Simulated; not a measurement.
# Molecular dynamics of GeH4Se

The input (input.yaml):

```yaml
crystal:
  periodic: [false, false, false]
  atoms:
    - { symbol: Ge, position_ang: [1.120831, 0.318676, 0.049855] }
    - { symbol: H, position_ang: [-0.024001, 0.057364, -1.204192] }
    - { symbol: Se, position_ang: [-1.346961, -0.819441, -0.42384] }
    - { symbol: H, position_ang: [0.645864, 1.026929, 1.376387] }
    - { symbol: H, position_ang: [1.621342, -1.087899, 0.560455] }
    - { symbol: H, position_ang: [-2.017075, 0.504471, -0.358665] }
basis:
  gaussian: { orbitals: def2-SVP }
hamiltonian:
  xc: pbe
  dispersion: d4
md:
  timestep: 0.5
  n_steps: 200
  ensemble: nve
  temperature: 300.0
  initial_velocities: maxwell_boltzmann
  seed: 8875
```

Command:

```bash
$ dft run input.yaml --threads 2 --pin off --max-ram 3072MiB --backend cpu --events-out ev --progress --plain --runs-dir out
```

It starts at the highest image of a converged band, a first-order saddle point between two minima.

Output, in part (step lines, the closing report, with atoms numbered from 0):

```
md step     0: t =     0.00 fs  T =   300.0 K  F+E_penalty+E_count = -121897.97154714 eV  E_kin = 0.155112 eV  conserved = -121897.81643515 eV  (26 SCF iters)
md step     1: t =     0.50 fs  T =   298.4 K  F+E_penalty+E_count = -121897.97068297 eV  E_kin = 0.154260 eV  conserved = -121897.81642281 eV  (24 SCF iters)
md step     2: t =     1.00 fs  T =   293.2 K  F+E_penalty+E_count = -121897.96798643 eV  E_kin = 0.151589 eV  conserved = -121897.81639704 eV  (25 SCF iters)
md step     3: t =     1.50 fs  T =   285.2 K  F+E_penalty+E_count = -121897.96384610 eV  E_kin = 0.147483 eV  conserved = -121897.81636295 eV  (26 SCF iters)
md step     4: t =     2.00 fs  T =   275.5 K  F+E_penalty+E_count = -121897.95878749 eV  E_kin = 0.142461 eV  conserved = -121897.81632637 eV  (26 SCF iters)
md step     5: t =     2.50 fs  T =   265.1 K  F+E_penalty+E_count = -121897.95338118 eV  E_kin = 0.137088 eV  conserved = -121897.81629292 eV  (26 SCF iters)
md step     6: t =     3.00 fs  T =   255.1 K  F+E_penalty+E_count = -121897.94815480 eV  E_kin = 0.131888 eV  conserved = -121897.81626660 eV  (25 SCF iters)
md step     7: t =     3.50 fs  T =   246.2 K  F+E_penalty+E_count = -121897.94352242 eV  E_kin = 0.127272 eV  conserved = -121897.81625031 eV  (26 SCF iters)
[... lines left out ...]
Total energy: -121899.31405536 eV, -4479.7171652116 hartree
Atom 0 at     0.900866     0.234581     0.002104 Å, force     0.410855    -1.468424     2.069177 eV/Å
Atom 1 at     1.088811     0.831275    -1.345373 Å, force     0.659877     0.962244    -0.687480 eV/Å
Atom 2 at    -1.167067    -0.753933    -0.371536 Å, force    -1.015192     0.074460    -0.052575 eV/Å
Atom 3 at     0.749944     1.046079     1.411522 Å, force     0.436316    -0.228812    -1.182508 eV/Å
Atom 4 at     1.811549    -1.100554     0.218926 Å, force    -0.337336     1.084203    -0.119139 eV/Å
Atom 5 at    -1.668538     0.651239    -0.568164 Å, force    -0.154520    -0.423671    -0.027476 eV/Å
Dipole moment:     0.195656     0.272288    -0.006452 e Å
```

The steps, from the saved trajectory:

| time (fs) | T (K) | potential energy less start (eV) | conserved less start (meV/atom) |
| --- | --- | --- | --- |
| 0.0 | 300 | 0.000 | 0.00 |
| 3.0 | 255 | 0.023 | 0.03 |
| 6.0 | 223 | 0.040 | 0.02 |
| 9.0 | 179 | 0.063 | 0.02 |
| 12.0 | 156 | 0.075 | 0.03 |
| 15.0 | 200 | 0.052 | 0.03 |
| 18.0 | 315 | -0.007 | 0.06 |
| 21.0 | 631 | -0.171 | 0.04 |
| 24.0 | 1111 | -0.419 | 0.06 |
| 27.0 | 1893 | -0.824 | 0.00 |
| 30.0 | 2693 | -1.238 | -0.13 |
| 33.0 | 2903 | -1.347 | -0.17 |
| 36.0 | 2354 | -1.063 | -0.11 |
| 39.0 | 1477 | -0.609 | 0.02 |
| 42.0 | 992 | -0.358 | 0.05 |
| 45.0 | 1166 | -0.448 | 0.05 |
| 48.0 | 1944 | -0.850 | -0.04 |
| 51.0 | 2738 | -1.262 | -0.23 |
| 54.0 | 2639 | -1.210 | -0.14 |
| 57.0 | 2013 | -0.886 | -0.03 |
| 60.0 | 1550 | -0.646 | 0.00 |
| 63.0 | 1391 | -0.564 | -0.04 |
| 66.0 | 1408 | -0.573 | 0.04 |
| 69.0 | 1804 | -0.778 | -0.08 |
| 72.0 | 2139 | -0.951 | -0.05 |
| 75.0 | 2475 | -1.125 | -0.08 |
| 78.0 | 2605 | -1.193 | -0.21 |
| 81.0 | 1874 | -0.814 | -0.10 |
| 84.0 | 855 | -0.287 | 0.04 |
| 87.0 | 423 | -0.063 | 0.10 |
| 90.0 | 946 | -0.333 | 0.07 |
| 93.0 | 2161 | -0.963 | -0.11 |
| 96.0 | 3055 | -1.426 | -0.22 |
| 99.0 | 3036 | -1.415 | -0.13 |

All steps were run. The conserved energy stayed within 0.24 meV per atom of its start (net change -0.097 meV per atom), so the integration is sound. The kinetic energy rose, since the run started high on the potential surface and went downhill. A run of 0.1 ps of so small a system gives no equilibrium averages. The orbitals stay closed-shell, which can raise the energy where a bond breaks towards radicals; this wasn't checked here.

Between its relaxed ends the band would form Ge1–H2 and break H2–Se3. These pairs go: Ge1–H2 1.72 → 1.49 Å, H2–Se3 1.77 → 2.92 Å. In the last frame they stand as after the step (other bonds may differ from the relaxed reactants and products). It ends as one piece, GeH4Se. Pairs count as bonded within 1.25 times the sum of covalent radii (0.12 Å more for H–H).

Last frame:

```xyz
6
Properties=species:S:1:pos:R:3
Ge 0.901 0.235 0.002
H 1.089 0.831 -1.345
Se -1.167 -0.754 -0.371
H 0.750 1.046 1.411
H 1.812 -1.101 0.219
H -1.669 0.651 -0.568
```

Time of the run: 2.2 min on 2 threads of Intel(R) Xeon(R) Platinum 8488C (Sapphire Rapids), with other jobs on the host, peak memory 0.13 GiB.
